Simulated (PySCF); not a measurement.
Caution: the restricted solution is unstable towards spin-unrestricted or complex orbitals, so a lower solution exists.

```xyz
8

C      0.4381    -0.7690     0.3172
C      1.1459     0.3261    -0.0055
Si    -0.5660     1.0363    -0.4251
C     -1.0560    -0.5122     0.0806
H      0.8319    -1.7110     0.6919
H      2.2029     0.5163     0.0290
H     -1.1312     2.3100    -0.9348
H     -1.8655    -1.1965     0.2466
```

Charge 0, multiplicity 1.

Task: Give the Mulliken and meta-Löwdin atomic charges from B3LYP-D3(BJ)/def2-TZVP (PySCF).

Result: 
```json
[
 {"atom": "C1", "Mulliken (e)": "-0.01", "meta-Löwdin (e)": "-0.03"},
 {"atom": "C2", "Mulliken (e)": "-0.31", "meta-Löwdin (e)": "-0.45"},
 {"atom": "Si3", "Mulliken (e)": "0.26", "meta-Löwdin (e)": "0.69"},
 {"atom": "C4", "Mulliken (e)": "-0.30", "meta-Löwdin (e)": "-0.54"},
 {"atom": "H5", "Mulliken (e)": "0.12", "meta-Löwdin (e)": "0.13"},
 {"atom": "H6", "Mulliken (e)": "0.13", "meta-Löwdin (e)": "0.13"},
 {"atom": "H7", "Mulliken (e)": "-0.02", "meta-Löwdin (e)": "-0.07"},
 {"atom": "H8", "Mulliken (e)": "0.13", "meta-Löwdin (e)": "0.13"}
]
```
